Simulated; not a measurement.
System: ammonia with 1 HF, sum formula NH4F, net charge 0, singlet state. SMILES: F.N
Structure (B3LYP-D3(BJ)/def2-TZVP minimum search):
```
N
H 1 1.0140
H 1 1.0140 2 107.87
H 1 1.0140 2 107.87 3 -116.29
H 1 1.6757 2 111.02 3 121.86
F 5 0.9622 2 155.10 1 -180.00
```

Quantity: atomisation energy (electronic, to ground-state atoms), in kJ/mol. Valence correlation only, unless marked. Open shells are spin-unrestricted. No spin-orbit coupling. No relativistic terms. The coupled-cluster limit lacks core correlation, which all-electron functionals hold. Basis-set limits of correlation are two-point, X^-3; Hartree-Fock from the larger set.

| level | program | atomisation energy (kJ/mol) |
|---|---|---|
| B2GP-PLYP/def2-TZVPD | unnamed code | 1848.5 |

### Question
What does CCSD(T)/CBS(cc-pVTZ,cc-pVQZ) give?

### Answer
1889.3 kJ/mol, so B2GP-PLYP/def2-TZVPD differs from it by -40.8 kJ/mol.
